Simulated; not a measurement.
Reactions of `FC1([SeH])C[SiH2]1`.

Program: an electronic-structure code. Geometries: PBE0-D4/def2-TZVP. ΔE: electronic, gas phase. CCSD(T)/CBS is the MP2 limit (def2-TZVPP, def2-QZVPP) plus CCSD(T) − MP2 in def2-TZVPP, frozen cores. This one scheme is used for every species. Double bonds are as drawn, so ΔE can hold a change between cis and trans. Functionals use def2-TZVPP. def2 core potentials past Kr. For Br, Ge, Se, Zr outer-core shells are correlated without core-valence functions, which leaves a few kJ/mol of doubt a bond. Scalar relativity is left out up to krypton. Each species was taken in one conformer, which may not be the lowest.

```csv
reaction,ωB97X-V (kcal/mol),MP2/CBS(def2) (kcal/mol),PBE0-D4 (kcal/mol),CCSD(T)/CBS(def2) (kcal/mol)
`FC1([SeH])C[SiH2]1` + `C/C=C(\F)[SiH3]` → `C/C=C(\F)[SeH]` + `FC1([SiH3])C[SiH2]1`,2.4,3.1,2.1,2.9
`FC1([SeH])C[SiH2]1` → `C=C(F)[SiH2][SeH]`,-34.7,-34.8,-34.0,-36.8
`FC1([SeH])C[SiH2]1` + `[CH2]1[CH2][GeH2]1` → `[SeH][CH]1[CH2][GeH2]1` + `FC1C[SiH2]1`,2.4,2.5,2.6,2.5
`FC1([SeH])C[SiH2]1` + `[F][Zr]([F])([F])[Br]` → `[F][Zr]([F])([F])[SeH]` + `FC1(Br)C[SiH2]1`,19.8,20.1,19.0,19.6
`FC1([SeH])C[SiH2]1` + `[SiH3]C1=NCO1` → `[SeH]C1=NCO1` + `FC1([SiH3])C[SiH2]1`,-0.9,-0.4,-1.6,0.0
`FC1([SeH])C[SiH2]1` + `FC1BO1` → `[SeH]C1BO1` + `FC1(F)C[SiH2]1`,0.6,2.2,0.6,1.2
`FC1([SeH])C[SiH2]1` → `C=C([SeH])[SiH2]F`,-60.2,-66.1,-58.4,-65.5
`FC1([SeH])C[SiH2]1` + H₂ → `FC1C[SiH2]1` + H₂Se,-12.9,-8.8,-12.4,-11.4
`FC1([SeH])C[SiH2]1` + H₂ → `[SeH]C1C[SiH2]1` + H–F,-24.5,-29.8,-26.0,-28.0
`FC1([SeH])C[SiH2]1` + `B[CH2][GeH3]` → `B[CH2][GeH2][SeH]` + `FC1C[SiH2]1`,-21.5,-21.3,-22.3,-21.5
```

Largest T1 diagnostic: 0.016, for `[F][Zr]([F])([F])[SeH]`.

Wall-clock times of runs on species here (2 to 12 atoms): CCSD(T)/def2-QZVPP single point (3 runs), 0.15 to 7.5 s each on 2 threads; wB97X-V/def2-TZVPP single point (23 runs), 0.15 to 11 s each on 2 to 4 threads; PBE0-D4/def2-TZVP relaxation (23 runs), 0.15 s to 1.9 min each on 2 to 4 threads; CCSD(T)/def2-TZVPP single point (23 runs), 0.1 s to 4.7 min each on 2 to 4 threads. They ran on various AMD EPYC and Arm Neoverse processors (where recorded). Some hosts were shared, so the times are rough. The program was a development build.
